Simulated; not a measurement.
The numbers below are computed, except where a source is named.
No3+, 99 electrons, occupied as [Xe] 4f14 5d10 5f13 6s1.75 6p6 7p0.25 (fractional occupations, a model configuration). Level of theory: scalar-relativistic Kohn-Sham, OLYP, spin-polarised, spherical densities, finite nucleus; open shells are filled with parallel spins first (spin-orbit coupling, left out, can overturn this in heavy ions); Fermi nuclear charge, rms radius 5.9 fm (estimated from 0.836 A^(1/3) + 0.57 fm) (a radial shooting solver on a logarithmic mesh with Libxc functionals).

Local quantities along the radius. ELF = 1/(1 + alpha^2) is the electron localisation function; alpha = (tau - tau_W)/tau_unif compares the Pauli kinetic energy density with that of the uniform gas (summed over spins). tau is taken from the large components.

```
   r/bohr * ELF (the largest magnitude, 1, reaches the edge; | marks zero)
 0.000931 |                                                      *
 0.001093 |                                                      *
 0.001282 |                                                      *
 0.001505 |                                                      *
 0.001766 |                                                      *
 0.002072 |                                                      *
 0.002432 |                                                      *
 0.002831 |                                                      *
 0.003322 |                                                      *
 0.003898 |                                                      *
 0.004575 |                                                     *
 0.005369 |                                                     *
   0.0063 |                                                    *
 0.007393 |                                                 *
 0.008676 |                                             *
  0.01018 |                                     *
  0.01195 |                           *
  0.01402 |                    *
  0.01645 |                 *
  0.01931 |                    *
  0.02266 |                           *
  0.02659 |                                  *
   0.0312 |                                       *
  0.03662 |                                        *
  0.04297 |                                    *
  0.05043 |                            *
  0.05918 |                    *
  0.06945 |                   *
  0.08085 |                          *
  0.09487 |                                   *
   0.1113 |                                     *
   0.1307 |                                *
   0.1533 |                     *
   0.1799 |                 *
   0.2111 |                           *
   0.2478 |                                    *
   0.2908 |                                      *
   0.3412 |                             *
   0.4004 |                 *
   0.4699 |                 *
   0.5514 |                             *
   0.6471 |                                  *
   0.7594 |                               *
   0.8912 |                          *
    1.046 |                        *
    1.227 |                          *
     1.44 |                            *
     1.69 |                          *
    1.983 |                  *
    2.309 |        *
     2.71 | *
     3.18 |*
    3.731 |*
    4.379 |  *
    5.139 |  *
     6.03 |*
    7.077 *
    8.304 *
```

On this mesh the ELF has minima near r = 0.016, 0.069, 0.18, 0.40, 1.0 bohr, which separate the shells, and maxima near 0.037 (0.75), 0.11 (0.70), 0.29 (0.70), 0.65 (0.64), 1.4 (0.52).

Timing: the calculation behind this took 0.48 s (wall time) on one thread of Arm Neoverse N1. The host was shared, so the time is rough.
